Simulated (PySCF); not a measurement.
Ga(H)2(OH)(AsH3) (AsGaH₆O), SMILES [AsH3].[OH][GaH2] (of its parts, which are bonded in the computed structure), neutral, multiplicity 1. Atoms are numbered in the order given.

```xyz
9

Ga    -0.9321    -0.1645     0.9451
H     -0.3074    -1.1917     1.9728
H     -2.2414    -0.3285     0.0885
O     -0.4056     1.5928     1.0681
H      0.2952     1.7063     1.7358
As     0.9101    -0.2383    -1.1131
H      2.2672     0.2958    -0.6569
H      0.6160     0.9181    -2.0637
H      1.4796    -1.1810    -2.1863
```
Charge 0, spin multiplicity 1.

Coordinates come from a PBE-D3(BJ)/def2-SVP optimisation. The structure was generated by enumeration; whether it is a known compound was not checked.

The numbers are results of PBE-D3(BJ)/def2-SVP run with PySCF, not measurements.

Frequencies are harmonic and unscaled.

```csv
mode,ν (cm⁻¹),IR (km/mol),moving atoms (share of kinetic energy)
1,72,6.3,"O 66 %, H 17 %, As 14 %"
2,108,11.3,"Ga 50 %, As 39 %, H 10 %"
3,123,0.8,H 90 %
4,197,4.9,H 97 %
5,280,0.3,H 83 %
6,336,55.8,H 93 %
7,429,26.5,H 94 %
8,474,46.8,H 94 %
9,602,219.4,"H 77 %, O 15 %"
10,631,92.2,"O 62 %, H 23 %, Ga 15 %"
11,703,74.8,H 95 %
12,809,82.3,"H 90 %, O 8 %"
13,887,68.7,H 96 %
14,973,9.7,H 99 %
15,973,9.2,H 99 %
16,1893,144.8,H 99 %
17,1933,144.2,H 99 %
18,2135,168.3,H 99 %
19,2194,49.3,H 99 %
20,2215,41.4,H 99 %
21,3734,35.8,H 94 %
```
